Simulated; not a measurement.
All-electron atom: Eu2+ in [Xe] 4f7.

All-electron calculation, Dirac Kohn-Sham, Wu-Cohen GGA, spin-unpolarised, spherical densities, finite nucleus; open shells are shared between the two j in proportion to 2j + 1; Fermi nuclear charge, rms radius 5.1115 fm. Program: a radial shooting solver on a logarithmic mesh with Libxc functionals.

Energy parts (eV):
| part | energy |
|---|---|
| total | -295238.58 |
| kinetic | 320970.54 |
| electron-nucleus | -723684.35 |
| Hartree | 114059.32 |
| exchange-correlation | -6584.09 |

Orbitals (lengths in bohr, moments of r in powers of bohr):
orbital  occ.  eigenvalue (eV)      <r>
1s1/2       2        -48321.83  0.02232
2s1/2       2        -7942.540  0.09460
2p1/2       2        -7537.528  0.07907
2p3/2       4        -6889.430  0.08580
3s1/2       2        -1757.986   0.2492
3p1/2       2        -1582.744   0.2388
3p3/2       4        -1450.655   0.2517
3d3/2       4        -1146.713   0.2236
3d5/2       6        -1117.969   0.2276
4s1/2       2        -359.5502   0.5661
4p1/2       2        -291.8371   0.5792
4p3/2       4        -262.6572   0.6086
4d3/2       4        -151.0743   0.6484
4d5/2       6        -145.8419   0.6589
4f5/2       3         -16.5105   0.9462
4f7/2       4         -15.8895   0.9628
5s1/2       2         -58.1854    1.380
5p1/2       2         -39.9912    1.552
5p3/2       4         -36.1402    1.645
5d3/2       0         -13.7387    2.484
5d5/2       0         -13.4412    2.532
6s1/2       0         -13.8111    3.526

The highest occupied level is 4f7/2 at -15.889 eV. Summed over all electrons, <r^2> = 40.09 bohr^2, which gives a Langevin (diamagnetic) susceptibility term of -31.7 x 10^-6 cm^3/mol.

The run behind this needed 0.15 s (wall time) on one thread (processor not recorded).
